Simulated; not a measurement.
All-electron atom: Po+ in [Xe] 4f14 5d10 6s1.5 6p3.5 (fractional occupations, a model configuration).

All-electron calculation, Dirac Kohn-Sham, Wu-Cohen GGA, spin-unpolarised, spherical densities, finite nucleus; open shells are shared between the two j in proportion to 2j + 1; Fermi nuclear charge, rms radius 5.5628 fm. Program: a radial shooting solver on a logarithmic mesh with Libxc functionals.

Energy parts (eV):
| part | energy |
|---|---|
| total | -605138.39 |
| kinetic | 710022.50 |
| electron-nucleus | -1535366.60 |
| Hartree | 231234.63 |
| exchange-correlation | -11028.92 |

Orbitals (lengths in bohr, moments of r in powers of bohr; <r^-3> diverges for s and p1/2; r(90%) holds 90 % of the orbital's charge):
orbital,occ.,eigenvalue (eV),<r^-3>,r(90%),small-component weight
1s1/2,2,-93036.95,-,0.0285,1.03e-01
2s1/2,2,-16785.00,-,0.102,2.39e-02
2p1/2,2,-16145.06,-,0.0887,2.40e-02
2p3/2,4,-13688.77,25480,0.101,2.10e-02
3s1/2,2,-4080.154,-,0.248,8.08e-03
3p1/2,2,-3788.292,-,0.239,8.04e-03
3p3/2,4,-3236.484,6077,0.263,7.15e-03
3d3/2,4,-2755.803,1070,0.237,7.04e-03
3d5/2,6,-2639.258,863.6,0.243,6.80e-03
4s1/2,2,-955.7598,-,0.531,2.82e-03
4p1/2,2,-827.8546,-,0.538,2.72e-03
4p3/2,4,-690.9109,1516,0.587,2.38e-03
4d3/2,4,-482.2445,244.1,0.607,2.17e-03
4d5/2,6,-456.6905,192.3,0.623,2.09e-03
4f5/2,6,-185.2893,43.53,0.673,1.73e-03
4f7/2,8,-179.3107,41.15,0.682,1.70e-03
5s1/2,2,-180.5613,-,1.15,7.91e-04
5p1/2,2,-135.4266,-,1.23,7.03e-04
5p3/2,4,-108.2122,297.6,1.36,5.92e-04
5d3/2,4,-44.4448,33.90,1.71,4.04e-04
5d5/2,6,-40.9809,26.08,1.78,3.79e-04
6s1/2,1.5,-25.4644,-,2.90,1.40e-04
6p1/2,1.16667,-15.5240,-,3.50,9.70e-05
6p3/2,2.33333,-12.6233,30.65,3.93,7.61e-05

The highest occupied level is 6p3/2 at -12.623 eV. The density falls to 0.001 e/bohr^3 at r = 4.38 bohr.

Timing: the calculation behind this took 0.2 s on one thread (processor not recorded).
